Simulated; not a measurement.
Species: neutral bohrium. Configuration: [Rn] 5f14 6d4 7s2 7p1 (not the ground configuration). All-electron calculation, Dirac Kohn-Sham, PBE, spin-unpolarised, spherical densities, point nucleus; open shells are shared between the two j in proportion to 2j + 1. Program: a radial shooting solver on a logarithmic mesh with Libxc functionals. Some entries of the table are withheld. Estimate them.

orbital      occ.  eigenvalue (eV)  <r^2> (bohr^2)  <r> (bohr)
1s1/2           2        -170169.7       0.0001634     0.01063
2s1/2           2        -33821.95        0.002345     0.04373
2p1/2           2        -32720.64             (1)     0.03450
2p3/2           4        -24300.12             (2)     0.04706
3s1/2           2        -8935.153         0.01541      0.1153
3p1/2           2        -8444.535         0.01362      0.1074
3p3/2           4        -6428.920         0.01962      0.1297
3d3/2           4        -5720.033         0.01444      0.1109
3d5/2           6        -5357.893         0.01597      0.1171
4s1/2           2        -2480.935         0.06965      0.2480
4p1/2           2        -2252.577         0.06829      0.2445
4p3/2           4        -1689.088         0.09296      0.2860
4d3/2           4        -1349.272         0.08907      0.2781
4d5/2           6        -1254.449         0.09626      0.2894
4f5/2           6        -807.2581         0.08409         (3)
4f7/2           8        -779.9272         0.08730         (4)
5s1/2           2        -610.6084          0.2754      0.4960
5p1/2           2        -513.1727          0.2899         (5)
5p3/2           4        -358.3545          0.3936         (6)
5d3/2           4        -220.9215          0.4570      0.6347
5d5/2           6        -198.6086          0.4963      0.6615
6s1/2           2        -100.8709           1.234       1.051
6p1/2           2         -68.9989           1.469       1.144
5f5/2           6         -41.2292          0.7955      0.8212
6p3/2           4         -41.0632           2.195       1.397
5f7/2           8         -37.1462          0.8403      0.8432
7s1/2           2          -9.2129           8.660         (7)
6d3/2         1.6          -8.0142           4.723       2.006
6d5/2         2.4          -6.2107           5.595       2.176
7p1/2    0.333333          -3.6975           14.91       3.592
7p3/2    0.666667          -1.8000           27.65       4.865

Answer. 
(1) 2p1/2 <r^2> (bohr^2): 0.001551
(2) 2p3/2 <r^2> (bohr^2): 0.002705
(3) 4f5/2 <r> (bohr): 0.2696
(4) 4f7/2 <r> (bohr): 0.2749
(5) 5p1/2 <r> (bohr): 0.5077
(6) 5p3/2 <r> (bohr): 0.5921
(7) 7s1/2 <r> (bohr): 2.768

Time and hardware: the run behind this took 0.26 s on one thread (processor not recorded).
